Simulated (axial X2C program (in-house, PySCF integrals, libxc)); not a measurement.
**BrPBr⁻: properties at the nuclei**

Computed with an axial X2C code built on PySCF integrals: two-component X2C with atomic mean-field Coulomb and Gaunt terms, Gaussian nuclei, basis Br dyall-av3z, P dyall-v3z with contracted cores.

Br–P–Br held linear, with bonds 2.523 and 2.523 Å (near the PBE0 minimum at charge -1 of the determinant lowest at the starting distance; the state shown can have its own minimum elsewhere, held linear; other orders of the atoms were not compared).

Input and command:
```json
{"zs": [35, 15, 35], "q": -1, "bas": ["dyall-av3z", "dyall-v3z", "dyall-av3z"], "r0": [2.25, 2.25], "symm": 1, "scan": ["PBE0", "HF", "LDA"], "levels": ["PBE0", "HF", "r2SCAN"], "nst": 2}
```
```bash
python solin.py task.json out
```

Keys: zs atomic numbers; q charge; bas basis sets; r0 starting distance in Å; symm equal bonds; scan levels of the two-bond scan; levels methods; nst determinants followed.

Determinant lowest in the PBE0 search, Ω = 1 (⟨Sz⟩ = 1.00, ⟨Lz⟩ = 0.00 at PBE0), spin on the atoms Br 0.02, P 0.96, Br 0.02:

```json
{"level": "PBE0", "A∥/gI Br (MHz)": "-60.8", "qzz Br (a.u.)": "2.33", "A∥/gI P (MHz)": "-235", "qzz P (a.u.)": "1.38"}
{"level": "HF", "A∥/gI Br (MHz)": "-64.5", "qzz Br (a.u.)": "2.03", "A∥/gI P (MHz)": "-278", "qzz P (a.u.)": "1.89"}
{"level": "r2SCAN", "A∥/gI Br (MHz)": "-47.8", "qzz Br (a.u.)": "2.30", "A∥/gI P (MHz)": "-187", "qzz P (a.u.)": "1.30"}
```

Determinant 0.78 eV from it at PBE0 and this distance, Ω = 0 (closed shell), highest spinor 70% P p, 20% Br p, 8% Br d:

```
 level  qzz Br (a.u.)  qzz P (a.u.)
  PBE0           1.98          1.47
    HF           1.86          1.83
r2SCAN           1.81          1.45
```

A∥ (defined per Ω) follows by multiplying with gI = μI/(I μN); qzz is the electric field gradient, eQq0 = 234.96 MHz × Q/barn × qzz. The operators were transformed with the bare-nucleus X2C matrices; with these basis sets, hyperfine constants and field gradients can be off by tens of per cent, and where levels differ in sign neither size nor sign is settled.

Question: With gI(79Br) = 1.4043, Q(79Br) = 0.3087 barn, gI(31P) = 2.2632 (g factors from the IAEA table of nuclear moments by Stone; Q from Pyykkö, Mol. Phys. 2018), turn the PBE0 values of the first state into constants in MHz.

Answer: A∥(79Br) = -60.8 × 1.4043 = -85.4 MHz; eQq0(79Br) = 234.96 × (0.3087) × (2.33) = 169 MHz; A∥(31P) = -235 × 2.2632 = -532 MHz.

The molecule was held linear; bending was not examined, so a bent shape may lie lower.

Each state is one determinant with collinear spin, which with several unpaired electrons need not be a pure state. Unrestricted Hartree–Fock can overshoot spin polarisation at the nuclei. For an anion, determinants above electron detachment, or with a positive highest level, are held by the basis set. A closed determinant beside an open π² or δ² triplet, such as (π1/2)², mixes with its partner pair into the 0⁺ component of the triplet and ¹Σ⁺, so its energy is not that of a level, and 0⁺ can lie lowest. With several open shells hyperfine constants can be off by a factor of several. Open-shell Ω = 0 determinants with evenly filled partner blocks cannot be reached by this program, so the Ω shown need not be the lowest component. The search compared states at one distance, so a state with another bond length can lie lower. PBE0 term energies can be off by some tenths of an eV.

Of two timed runs behind this (inputs of 3 atoms), the shorter took 5.4 s of wall time and the longer 7.1 s, on one thread of Arm Neoverse N1. The hosts were shared, so the times are rough.
